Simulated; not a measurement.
# Molecular dynamics of CH₇SSbSi

Input file:

```yaml
crystal:
  periodic: [false, false, false]
  atoms:
    - { symbol: C, position_ang: [-0.643885, 1.923372, 0.509759] }
    - { symbol: Si, position_ang: [-0.605431, 0.229559, -0.274901] }
    - { symbol: S, position_ang: [1.446009, -0.540704, -0.230836] }
    - { symbol: Sb, position_ang: [0.65098, -3.117368, -0.599208] }
    - { symbol: H, position_ang: [-0.323382, 1.874684, 1.561244] }
    - { symbol: H, position_ang: [0.020959, 2.617469, -0.026194] }
    - { symbol: H, position_ang: [-1.666096, 2.33278, 0.478461] }
    - { symbol: H, position_ang: [-0.967674, 0.253584, -1.718054] }
    - { symbol: H, position_ang: [-1.433571, -0.760984, 0.472763] }
    - { symbol: H, position_ang: [2.292151, -3.439978, -1.003061] }
    - { symbol: H, position_ang: [1.295139, -1.429514, 0.850626] }
basis:
  gaussian: { orbitals: def2-SVP }
hamiltonian:
  xc: pbe0
  dispersion: d4
md:
  timestep: 0.5
  n_steps: 200
  ensemble: nve
  temperature: 100.0
  initial_velocities: maxwell_boltzmann
  seed: 2829
```

Command:

```bash
$ dft run input.yaml --threads 2 --pin off --max-ram 3072MiB --backend cpu --events-out ev --progress --plain --runs-dir out
```

It starts at the highest image of a converged band, a first-order saddle point between two minima.

Output, in part (step lines, the closing report, with atoms numbered from 0):

```
md step     0: t =     0.00 fs  T =   100.0 K  F+E_penalty+E_count = -26386.26039411 eV  E_kin = 0.116334 eV  conserved = -26386.14406011 eV  (28 SCF iters)
md step     1: t =     0.50 fs  T =    98.0 K  F+E_penalty+E_count = -26386.25807236 eV  E_kin = 0.114048 eV  conserved = -26386.14402471 eV  (26 SCF iters)
md step     2: t =     1.00 fs  T =    92.6 K  F+E_penalty+E_count = -26386.25167090 eV  E_kin = 0.107734 eV  conserved = -26386.14393729 eV  (26 SCF iters)
md step     3: t =     1.50 fs  T =    84.9 K  F+E_penalty+E_count = -26386.24255004 eV  E_kin = 0.098726 eV  conserved = -26386.14382449 eV  (26 SCF iters)
md step     4: t =     2.00 fs  T =    76.3 K  F+E_penalty+E_count = -26386.23247350 eV  E_kin = 0.088754 eV  conserved = -26386.14371977 eV  (26 SCF iters)
md step     5: t =     2.50 fs  T =    68.3 K  F+E_penalty+E_count = -26386.22309119 eV  E_kin = 0.079441 eV  conserved = -26386.14365034 eV  (25 SCF iters)
md step     6: t =     3.00 fs  T =    61.8 K  F+E_penalty+E_count = -26386.21549869 eV  E_kin = 0.071867 eV  conserved = -26386.14363126 eV  (25 SCF iters)
md step     7: t =     3.50 fs  T =    57.0 K  F+E_penalty+E_count = -26386.21000736 eV  E_kin = 0.066348 eV  conserved = -26386.14365894 eV  (26 SCF iters)
[... lines left out ...]
md step   197: t =    98.50 fs  T =   209.1 K  F+E_penalty+E_count = -26386.38705417 eV  E_kin = 0.243250 eV  conserved = -26386.14380457 eV  (26 SCF iters)
md step   198: t =    99.00 fs  T =   207.9 K  F+E_penalty+E_count = -26386.38571144 eV  E_kin = 0.241859 eV  conserved = -26386.14385228 eV  (26 SCF iters)
md step   199: t =    99.50 fs  T =   206.2 K  F+E_penalty+E_count = -26386.38374301 eV  E_kin = 0.239863 eV  conserved = -26386.14388009 eV  (26 SCF iters)
md step   200: t =   100.00 fs  T =   203.6 K  F+E_penalty+E_count = -26386.38072986 eV  E_kin = 0.236859 eV  conserved = -26386.14387110 eV  (28 SCF iters)
Total energy: -26386.38076010 eV, -969.6816076024 hartree
Atom 0 at    -0.597330     1.941420     0.462842 Å, force    -0.326629    -0.570632     0.133630 eV/Å
Atom 1 at    -0.642065     0.205926    -0.290618 Å, force     0.183067     0.475342     0.500599 eV/Å
Atom 2 at     1.406322    -0.693281    -0.185171 Å, force    -0.061882     0.636730    -0.111076 eV/Å
Atom 3 at     0.673036    -3.082646    -0.594662 Å, force    -0.409291    -0.918786    -0.057713 eV/Å
Atom 4 at    -0.411366     1.971796     1.547628 Å, force     0.411208    -0.233702    -0.065877 eV/Å
Atom 5 at     0.138637     2.530797    -0.082095 Å, force     0.111761     0.498694    -0.034732 eV/Å
Atom 6 at    -1.604507     2.373907     0.390931 Å, force    -0.089571     0.202955    -0.432312 eV/Å
Atom 7 at    -1.046315     0.250200    -1.723512 Å, force     0.256986    -0.124396     0.042379 eV/Å
Atom 8 at    -1.490510    -0.656555     0.534807 Å, force    -0.243144    -0.347147     0.132480 eV/Å
Atom 9 at     1.222604    -3.145978    -2.227446 Å, force     0.166389     0.288468     0.077038 eV/Å
Atom 10 at     1.472931    -0.774099     1.170859 Å, force     0.001105     0.092474    -0.184416 eV/Å
Dipole moment:    -0.189779     0.972709     0.373149 e Å
```

The steps, from the saved trajectory:

```json
{"time (fs)": "0.0", "T (K)": "100", "potential energy less start (eV)": "0.000", "conserved less start (meV/atom)": "0.00"}
{"time (fs)": "3.0", "T (K)": "62", "potential energy less start (eV)": "0.045", "conserved less start (meV/atom)": "0.04"}
{"time (fs)": "6.0", "T (K)": "42", "potential energy less start (eV)": "0.068", "conserved less start (meV/atom)": "0.03"}
{"time (fs)": "9.0", "T (K)": "49", "potential energy less start (eV)": "0.060", "conserved less start (meV/atom)": "0.03"}
{"time (fs)": "12.0", "T (K)": "61", "potential energy less start (eV)": "0.046", "conserved less start (meV/atom)": "0.03"}
{"time (fs)": "15.0", "T (K)": "63", "potential energy less start (eV)": "0.043", "conserved less start (meV/atom)": "0.02"}
{"time (fs)": "18.0", "T (K)": "59", "potential energy less start (eV)": "0.048", "conserved less start (meV/atom)": "0.05"}
{"time (fs)": "21.0", "T (K)": "119", "potential energy less start (eV)": "-0.022", "conserved less start (meV/atom)": "0.01"}
{"time (fs)": "24.0", "T (K)": "151", "potential energy less start (eV)": "-0.059", "conserved less start (meV/atom)": "0.03"}
{"time (fs)": "27.0", "T (K)": "172", "potential energy less start (eV)": "-0.084", "conserved less start (meV/atom)": "0.03"}
{"time (fs)": "30.0", "T (K)": "216", "potential energy less start (eV)": "-0.134", "conserved less start (meV/atom)": "0.03"}
{"time (fs)": "33.0", "T (K)": "278", "potential energy less start (eV)": "-0.207", "conserved less start (meV/atom)": "0.02"}
{"time (fs)": "36.0", "T (K)": "314", "potential energy less start (eV)": "-0.249", "conserved less start (meV/atom)": "0.00"}
{"time (fs)": "39.0", "T (K)": "257", "potential energy less start (eV)": "-0.182", "conserved less start (meV/atom)": "0.03"}
{"time (fs)": "42.0", "T (K)": "207", "potential energy less start (eV)": "-0.124", "conserved less start (meV/atom)": "0.02"}
{"time (fs)": "45.0", "T (K)": "162", "potential energy less start (eV)": "-0.072", "conserved less start (meV/atom)": "0.03"}
{"time (fs)": "48.0", "T (K)": "121", "potential energy less start (eV)": "-0.024", "conserved less start (meV/atom)": "0.02"}
{"time (fs)": "51.0", "T (K)": "87", "potential energy less start (eV)": "0.016", "conserved less start (meV/atom)": "0.03"}
{"time (fs)": "54.0", "T (K)": "99", "potential energy less start (eV)": "0.002", "conserved less start (meV/atom)": "0.04"}
{"time (fs)": "57.0", "T (K)": "162", "potential energy less start (eV)": "-0.072", "conserved less start (meV/atom)": "0.01"}
{"time (fs)": "60.0", "T (K)": "182", "potential energy less start (eV)": "-0.095", "conserved less start (meV/atom)": "0.03"}
{"time (fs)": "63.0", "T (K)": "197", "potential energy less start (eV)": "-0.113", "conserved less start (meV/atom)": "0.02"}
{"time (fs)": "66.0", "T (K)": "224", "potential energy less start (eV)": "-0.144", "conserved less start (meV/atom)": "0.04"}
{"time (fs)": "69.0", "T (K)": "279", "potential energy less start (eV)": "-0.208", "conserved less start (meV/atom)": "0.01"}
{"time (fs)": "72.0", "T (K)": "290", "potential energy less start (eV)": "-0.221", "conserved less start (meV/atom)": "0.02"}
{"time (fs)": "75.0", "T (K)": "269", "potential energy less start (eV)": "-0.196", "conserved less start (meV/atom)": "0.03"}
{"time (fs)": "78.0", "T (K)": "247", "potential energy less start (eV)": "-0.170", "conserved less start (meV/atom)": "0.01"}
{"time (fs)": "81.0", "T (K)": "201", "potential energy less start (eV)": "-0.117", "conserved less start (meV/atom)": "0.03"}
{"time (fs)": "84.0", "T (K)": "142", "potential energy less start (eV)": "-0.048", "conserved less start (meV/atom)": "0.02"}
{"time (fs)": "87.0", "T (K)": "95", "potential energy less start (eV)": "0.006", "conserved less start (meV/atom)": "0.05"}
{"time (fs)": "90.0", "T (K)": "136", "potential energy less start (eV)": "-0.042", "conserved less start (meV/atom)": "0.02"}
{"time (fs)": "93.0", "T (K)": "196", "potential energy less start (eV)": "-0.111", "conserved less start (meV/atom)": "0.01"}
{"time (fs)": "96.0", "T (K)": "221", "potential energy less start (eV)": "-0.141", "conserved less start (meV/atom)": "0.02"}
{"time (fs)": "99.0", "T (K)": "208", "potential energy less start (eV)": "-0.125", "conserved less start (meV/atom)": "0.02"}
```

All steps were run. The conserved energy stayed within 0.05 meV per atom of its start (net change 0.017 meV per atom), so the integration is sound. The kinetic energy rose, since the run started high on the potential surface and went downhill. A run of 0.1 ps of so small a system gives no equilibrium averages. The orbitals stay closed-shell, which can raise the energy where a bond breaks towards radicals; this wasn't checked here.

Between its relaxed ends the band would form S3–H11 and break Sb4–H11. These pairs go: S3–H11 1.41 → 1.36 Å, Sb4–H11 2.32 → 3.01 Å. In the last frame they stand as after the step (other bonds may differ from the relaxed reactants and products). It ends as one piece, CH7SSbSi. Pairs count as bonded within 1.25 times the sum of covalent radii (0.12 Å more for H–H).

Last frame:

```xyz
11
Properties=species:S:1:pos:R:3
C -0.597 1.941 0.463
Si -0.642 0.206 -0.291
S 1.406 -0.693 -0.185
Sb 0.673 -3.083 -0.595
H -0.411 1.972 1.548
H 0.139 2.531 -0.082
H -1.605 2.374 0.391
H -1.046 0.250 -1.724
H -1.490 -0.657 0.535
H 1.223 -3.146 -2.227
H 1.473 -0.774 1.171
```

Run time: 10 min on 2 threads of Arm Neoverse V2, with other jobs on the host, peak memory 0.27 GiB.
